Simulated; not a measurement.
System: BiI, net charge 0, triplet state. 
Structure (B3LYP-D3(BJ)/def2-TZVP minimum search):
```xyz
2

Bi     0.0000     0.0000    -1.0918
I      0.0000     0.0000     1.7097
```
Charge 0, spin multiplicity 3.

Computed values are from the program. Frozen core in correlated methods unless marked; unrestricted references for open shells; no spin-orbit coupling. Frozen are the shells of the preceding noble gas and the d and f shells that filled before the atom's block. In def2 rows, elements after Kr have scalar-relativistic effective core potentials. Basis-set limits of correlation are two-point, X^-3; Hartree-Fock from the larger set.

### Question
What is the T1 diagnostic at CCSD/def2-QZVPPD?

### Answer
0.017.

### Question
What is the highest harmonic wavenumber at B3LYP-D3(BJ)/def2-TZVP?

### Answer
171 cm⁻¹.

### Question
What is the total energy at CCSD(T)/CBS(def2-TZVPPD,def2-QZVPPD)?

### Answer
-510.5732 Eh.

### Question
What is the dipole moment at CCSD(T)/def2-SVPD?

### Answer
2.55 D.
